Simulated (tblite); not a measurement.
Species: C₄H₅BBrCl.
Numbering: `[CH3:1][CH:2]=[C:3]=[CH:4][B:5]([Cl:6])[Br:7]` (hydrogens: H8, H9, H10 on C1; H11 on C2; H12 on C4)

Computed with GFN2-xTB (tblite), gas phase: L-BFGS steps from a force-field or distance-geometry start until the largest atomic force falls under 0.01 eV/Å.

Step 5: E = -570.5504 eV
```
atom  x, y, z in Å  |  force x, y, z in eV/Å
C1     -1.9239    0.0798    0.4072   -0.093  -0.149   0.383
C2     -0.9389    0.6269   -0.5824    0.099  -0.063   0.047
C3      0.1857    0.0119   -0.7585    0.066  -0.075  -0.310
C4      1.2998   -0.6683   -0.8132   -0.258   0.257   0.059
B5      2.2745   -0.2397    0.3253   -0.245  -0.056  -0.260
Cl6     2.4696   -1.2012    1.7171    0.243  -0.269   0.206
Br7     2.8678    1.5403    0.3333    0.227   0.259   0.079
H8     -2.1427   -0.9668    0.1799   -0.029   0.127   0.006
H9     -1.4596    0.1000    1.4020   -0.236   0.021  -0.126
H10    -2.8616    0.6301    0.4467    0.159   0.067  -0.124
H11    -1.1276    1.5320   -1.1294   -0.256   0.148  -0.013
H12     1.3581   -1.4456   -1.5540    0.323  -0.267   0.055
```

Step 6: E = -570.5769 eV
```
atom  x, y, z in Å  |  force x, y, z in eV/Å
C1     -1.9190    0.0814    0.4090   -0.175  -0.182   0.357
C2     -0.9316    0.6255   -0.5840   -0.155   0.024   0.133
C3      0.1897    0.0155   -0.7797   -0.159  -0.035  -0.267
C4      1.2988   -0.6662   -0.8172   -0.120   0.068  -0.033
B5      2.2463   -0.2324    0.3260    0.132  -0.055  -0.025
Cl6     2.4873   -1.2055    1.7110    0.160  -0.229   0.120
Br7     2.8800    1.5347    0.3381    0.154   0.258   0.065
H8     -2.1505   -0.9630    0.1792    0.034   0.134   0.027
H9     -1.4737    0.1020    1.4128   -0.154   0.007  -0.189
H10    -2.8582    0.6327    0.4431    0.205   0.082  -0.151
H11    -1.1454    1.5295   -1.1213   -0.195   0.184  -0.062
H12     1.3775   -1.4550   -1.5430    0.274  -0.255   0.026
```

**Question.** Estimate the geometry and energy of step 7. (The exact step hangs on the optimiser's Hessian estimate; all steps are aligned on step 6, rigid shifts and turns removed.)

**Answer.** E = -570.5965 eV, largest force 0.411 eV/Å
```
atom  x, y, z in Å  |  force x, y, z in eV/Å
C1     -1.9175    0.0803    0.4149   -0.159  -0.094   0.134
C2     -0.9293    0.6255   -0.5828   -0.257   0.090   0.128
C3      0.1891    0.0183   -0.8018   -0.317  -0.025  -0.198
C4      1.2965   -0.6646   -0.8222   -0.030  -0.051  -0.060
B5      2.2263   -0.2271    0.3274    0.387  -0.033   0.135
Cl6     2.5047   -1.2128    1.7074    0.083  -0.150  -0.007
Br7     2.8927    1.5342    0.3431    0.063   0.169   0.055
H8     -2.1564   -0.9583    0.1791    0.051   0.044   0.038
H9     -1.4875    0.1037    1.4196   -0.038  -0.009  -0.091
H10    -2.8523    0.6367    0.4375    0.145   0.109  -0.138
H11    -1.1634    1.5300   -1.1152   -0.135   0.129  -0.039
H12     1.3984   -1.4667   -1.5329    0.209  -0.179   0.041
```

The energy changes by -0.0196 eV. The first-order estimate −F·Δx gives -0.0273 eV and the mean of the old and new forces, exact on a quadratic surface, -0.0196 eV. The step makes an angle of 59° with the force vector and moves no atom by more than 0.026 Å.

What follows is the cost of the whole relaxation. The run took 0.9 s of wall time on one thread of an Arm Neoverse V1, no GPU, shared host.
